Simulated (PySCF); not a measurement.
## Correlation energy of Po (polonium, neutral)

[Xe] 4f14 5d10 6s1 6p5, high-spin 3P determinant (an excited configuration). All numbers are calculated (PySCF 2.14, scalar relativity by spin-free X2C-1e, in x2c-TZVPPall). Frozen: [Kr] 4d10 4f14; 24 electrons correlated.

```csv
level,correlation energy (mhartree)
CCSD,-567.21
(T),-38.42
CCSD(T),-605.63
```

Diagnostics: T1 = 0.015, D1 = 0.0642, largest double amplitude 0.229.

Spin-orbit coupling, absent here, splits the open shell strongly. A double-excitation amplitude exceeds 0.15, a sign of near-degeneracy.

Cost of the coupled-cluster step: of the order of 60 core-seconds, for 24 correlated electrons.

This basis was not built for core-valence correlation, so the inner-shell part is incomplete.
